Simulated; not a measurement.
Values are calculated unless marked as measured or tabulated.
Bk3+, 94 electrons, occupied as [Rn] 5f8. Code: a radial shooting solver on a logarithmic mesh with Libxc functionals. Model: Dirac Kohn-Sham, PBE, spin-unpolarised, spherical densities, finite nucleus; open shells fill j = l - 1/2 first; Fermi nuclear charge, rms radius 5.82 fm (estimated from 0.836 A^(1/3) + 0.57 fm).

Normalised radial functions P(r) = r R(r) (large component), r in bohr:

r,5d3/2,5f5/2
0.000517,0.0000,0.0000
0.0006951,0.0000,0.0000
0.000927,0.0001,0.0000
0.001246,0.0002,0.0000
0.001676,0.0003,0.0000
0.002235,0.0006,0.0000
0.003005,0.0011,0.0000
0.00404,0.0022,0.0000
0.005432,0.0044,0.0000
0.007245,0.0085,0.0001
0.00974,0.0169,0.0002
0.0131,0.0333,0.0006
0.01747,0.0629,0.0015
0.02348,0.1166,0.0040
0.03157,0.2040,0.0105
0.04211,0.3239,0.0253
0.05661,0.4603,0.0585
0.07612,0.5372,0.1241
0.1023,0.4324,0.2344
0.1365,0.0701,0.3763
0.1835,-0.4604,0.4999
0.2467,-0.7570,0.4886
0.3291,-0.4307,0.2475
0.4424,0.4461,-0.2183
0.5948,1.2050,-0.7137
0.7933,1.2786,-0.9830
1.067,0.8112,-0.9480
1.434,0.3235,-0.7084
1.928,0.0782,-0.4252
2.572,0.0110,-0.2063
3.457,0.0007,-0.0736
4.648,0.0000,-0.0171

5d3/2: eigenvalue -156.53 eV, 2 radial nodes at r = 0.142, 0.385 bohr, <r> = 0.773 bohr, 90 % of the charge inside 1.12 bohr. 5f5/2: eigenvalue -32.140 eV, 1 radial node at r = 0.390 bohr, <r> = 1.15 bohr, 90 % of the charge inside 1.83 bohr.

Time and hardware: the calculation behind this took 0.21 s of wall time on one thread (processor not recorded).
